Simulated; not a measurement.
Compounds of Si with 4 ligands, in which CH3 is traded for Cl. Quantity: C-H bond dissociation enthalpy, 298 K, in kcal/mol. Each molecule is optimised on its own at B3LYP-D3(BJ)/def2-TZVP, one conformer each, not searched for the lowest. Frequencies are from the program. Correlated levels leave the core frozen unless marked. Open shells are spin-unrestricted. Spin-orbit coupling is left out. No relativistic terms. Basis-set limits of correlation are two-point, X^-3; Hartree-Fock from the larger set. The bracket is a focal-point correction in the basis named. Rows marked 298 K are enthalpies with B3LYP-D3(BJ) harmonic zero-point and thermal terms. The first level has limits of its own.

```
n(Cl)                                  species (SMILES)  RI-MP2/CBS(cc-pV(T+d)Z,cc-pV(Q+d)Z)+[CCSD(T)-MP2]/cc-pV(T+d)Z  PBE/def2-TZVPD  wB97M-V/def2-TZVPD
-----  ------------------------------------------------  ----------------------------------------------------------------------  -----------------------  ---------------------------
0            C[Si](C)(C)C, to [CH2][Si](C)(C)C + H atom                                                                   101.8                     97.9                        101.3
1          C[Si](C)(C)Cl, to [CH2][Si](C)(C)Cl + H atom                                                                       ?                        ?                            ?
2        C[Si](C)(Cl)Cl, to [CH2][Si](C)(Cl)Cl + H atom                                                                   102.9                     98.8                        102.2
3      C[Si](Cl)(Cl)Cl, to [CH2][Si](Cl)(Cl)Cl + H atom                                                                   103.5                     99.4                        102.8
```

Q: Fit a straight line through the known rows at each level by least squares, predict the withheld row (n(Cl) = 1), and compare with the run.

A: 
- The known rows have mean n(Cl) = 1.66667 and Σ(n(Cl) - mean)² = 4.6667.
- RI-MP2/CBS(cc-pV(T+d)Z,cc-pV(Q+d)Z)+[CCSD(T)-MP2]/cc-pV(T+d)Z: mean 102.733, Σ(n(Cl) - mean)(y - mean) = 2.633, slope 0.564 kcal/mol a step; the line gives 102.733 + (0.564)×(1 - 1.66667) = 102.4; the run gives 102.3, -0.1 from the line, whose largest residual on the known rows is 0.0.
- PBE/def2-TZVPD: mean 98.700, Σ(n(Cl) - mean)(y - mean) = 2.300, slope 0.493 kcal/mol a step; the line gives 98.700 + (0.493)×(1 - 1.66667) = 98.4; the run gives 98.3, -0.1 from the line, whose largest residual on the known rows is 0.1.
- wB97M-V/def2-TZVPD: mean 102.100, Σ(n(Cl) - mean)(y - mean) = 2.300, slope 0.493 kcal/mol a step; the line gives 102.100 + (0.493)×(1 - 1.66667) = 101.8; the run gives 101.6, -0.2 from the line, whose largest residual on the known rows is 0.1.
- PBE minus the first level along the series: -3.9, -4.0, -4.1, -4.1 kcal/mol.
